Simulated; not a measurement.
`BC[SiH2]CC` + `OC(O)F` → `CCOC(O)F` + `BC[SiH3]`  (substitution at a C–Si bond)

Calculated with an electronic-structure code (gas phase, PBE0-D4/def2-TZVP geometries, no zero-point term in ΔE). CCSD(T)/CBS adds triple-zeta CCSD(T) − MP2 to the extrapolated MP2 energy (def2 sets, frozen cores). Functionals use def2-TZVPP. One conformer a species, not always the lowest.

| level | ΔE (kJ/mol) | difference from CCSD(T)/CBS |
| --- | --- | --- |
| ωB97M-V | 67.1 | -2.6 |
| PBE | 64.5 | -5.2 |
| HF/def2-TZVPP | 51.8 | -17.9 |
| MP2/def2-TZVPP | 73.4 | 3.7 |
| SCS-MP2/def2-TZVPP | 66.2 | -3.5 |
| CCSD/def2-TZVPP | 65.2 | -4.5 |
| CCSD(T)/def2-TZVPP | 65.9 | -3.8 |
| MP2/def2-QZVPP | 75.7 | 6.0 |
| HF/CBS(def2) | 51.9 | -17.8 |
| MP2/CBS(def2) | 77.3 | 7.6 |
| CCSD(T)/CBS | 69.7 | 0 |

Largest T1 diagnostic among the species: 0.011.

In def2-TZVPP, CCSD(T) changes the Hartree–Fock value by +14.1 kJ/mol (the triples alone add +0.7 kJ/mol) and MP2 changes it by +21.7 kJ/mol. The D4 term adds +5.0 kJ/mol with B3LYP and +2.9 kJ/mol with PBE0; it sums over pairs of atoms, weighted by their polarisabilities, and B3LYP, whose exchange is more repulsive, gets the larger term.

B3LYP here is the variant with VWN-RPA as its local correlation; programs differ in this.

CCSD(T)/CBS has its own doubt, a few kJ/mol and more with outer-core shells, so smaller differences from it don't rank the levels.

Wall times of runs on species here (7 to 16 atoms): PBE0-D4/def2-TZVPP single point (4 runs), 1.4 to 4.9 s each on 2 to 4 threads, plus one NVIDIA H100 GPU for one of the runs; PBE0-D4/def2-TZVP vibrational analysis (2 runs), 60 to 96 s each on 2 threads. They ran on AMD EPYC 7R13 or Arm Neoverse V1. The hosts and some GPUs were shared with other jobs. The program was a development build.
